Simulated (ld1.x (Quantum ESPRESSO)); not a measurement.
# Transferability test, TM potential for In

- Element: In
- Generator: ld1.x (Quantum ESPRESSO) 7.5
- Type: norm-conserving Troullier–Martins (Kleinman–Bylander form)
- Functional: PBE
- Relativity: scalar-relativistic
- Frozen core: [Kr]
- Valence charge: 13
- Reference configuration: 4d10 5s2 5p1
- Partial waves: 5s (bound): rc 1.70 bohr; 5p (bound): rc 2.90 bohr; 4d (bound): rc 1.85 bohr
- Local potential: the d channel
- Core correction: Bessel-smoothed model core, default radius (core density twice the valence density)

Energies are relative to the spin-unpolarised reference configuration 4d10 5s2 5p1; without spin polarisation the order of configurations can differ from experiment. Not all tests gave a result: 2 of 7 tests not solved or not reliable. Left out of the table: 4d9 5s2 5p2 (solver errors, printed error -52.6 eV); 4d9 5s2 5p1 (solver errors, printed error -3.7 eV). The frozen-core shift is the all-electron ΔE with the core orbitals held at their reference shape minus the fully relaxed ΔE.

| valence configuration | charge | ΔE all-electron (eV) | error AE − PS (meV) | frozen-core shift (meV) |
| --- | --- | --- | --- | --- |
| 4d10 5s2 5p0 | +1 | 5.363 | -2.7 | +1.3 |
| 4d10 5s1 5p0 | +2 | 24.598 | -14 | +6.2 |
| 4d10 5s0 5p0 | +3 | 52.918 | -52 | +19 |
| 4d10 5s2 5p1.3 | -0.3 | -0.532 | 0.0 | 0.0 |
| 4d10 5s2 5p0.5 | +0.5 | 1.940 | -0.7 | +0.5 |

Levels in the configuration 4d10 5s0 5p0:

| level | all-electron (eV) | pseudo (eV) |
| --- | --- | --- |
| 4d | -47.887 | -47.838 |

These tests converged, but a pseudo level misses the all-electron one widely, so the file describes the atom poorly there or has found another state: 4d10 5s0 5p0: empty 5p by 3.3 eV.

Note: ghost states, extra bound levels that the all-electron valence spectrum of the same l lacks: s at -105.6 eV, p at -32.8 eV. A true bound ghost makes a file unfit for plane-wave use.

Timing: the calculation behind this needed 3.8 s of wall time on one thread (processor not recorded).
